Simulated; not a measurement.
H₅NO₂SiTe (`N[Si](O)(O)[TeH]`). Charge 0, multiplicity 1. Te takes the def2 core potential.

```json
{"atom": "N1", "x (Å)": "0.496", "y (Å)": "-0.369", "z (Å)": "-1.377"}
{"atom": "Si2", "x (Å)": "-0.218", "y (Å)": "-0.153", "z (Å)": "0.149"}
{"atom": "O3", "x (Å)": "0.877", "y (Å)": "-0.832", "z (Å)": "1.161"}
{"atom": "O4", "x (Å)": "-1.716", "y (Å)": "-0.813", "z (Å)": "0.184"}
{"atom": "Te5", "x (Å)": "-0.799", "y (Å)": "2.163", "z (Å)": "0.897"}
{"atom": "H6", "x (Å)": "0.070", "y (Å)": "0.027", "z (Å)": "-2.199"}
{"atom": "H7", "x (Å)": "1.501", "y (Å)": "-0.385", "z (Å)": "-1.447"}
{"atom": "H8", "x (Å)": "0.800", "y (Å)": "-0.581", "z (Å)": "2.083"}
{"atom": "H9", "x (Å)": "-1.794", "y (Å)": "-1.692", "z (Å)": "-0.195"}
{"atom": "H10", "x (Å)": "0.784", "y (Å)": "2.635", "z (Å)": "0.745"}
```

Problem. List the harmonic frequencies (cm⁻¹, unscaled) at PBE0-D4/def2-TZVP. (Estimate.)

Solution. The calculation gave: 129, 150, 162, 216, 238, 258, 309, 339, 385, 410, 445, 561, 787, 806, 853, 880, 946, 979, 1577, 2152, 3611, 3708, 3891, 3919.

Problem. Is this a minimum?

Solution. Yes, all 24 modes are real.

Problem. Give the ideal-gas thermochemistry at 298.15 K and 1 bar (rigid rotor, harmonic oscillator; point group C1, symmetry number 1).

Solution. Zero-point energy 165.7 kJ/mol; H(298) − E = 190.6 kJ/mol; entropy 381.0 J/(mol·K), of which translation 175.3, rotation 120.0, vibration 85.7; G(298) − E = 77.0 kJ/mol.

Problem. And at 400, 500, 600, 800 and 1000 K?

Solution. 
| T (K) | H − E (kJ/mol) | S (J/mol/K) | G − E (kJ/mol) |
| --- | --- | --- | --- |
| 400 | 204.8 | 421.7 | 36.1 |
| 500 | 220.1 | 455.9 | -7.9 |
| 600 | 236.5 | 485.7 | -55.0 |
| 800 | 271.3 | 535.7 | -157.3 |
| 1000 | 308.2 | 576.9 | -268.7 |

Problem. Rotational constants (cm⁻¹)?

Solution. 0.1283, 0.03611, 0.03541.

Wall times of runs on this molecule (10 atoms): PBE0-D4/def2-TZVP relaxation, 62 s; PBE0-D4/def2-TZVP vibrational analysis, 3.4 min. They ran on 4 threads (processor not recorded). The program was a development build.
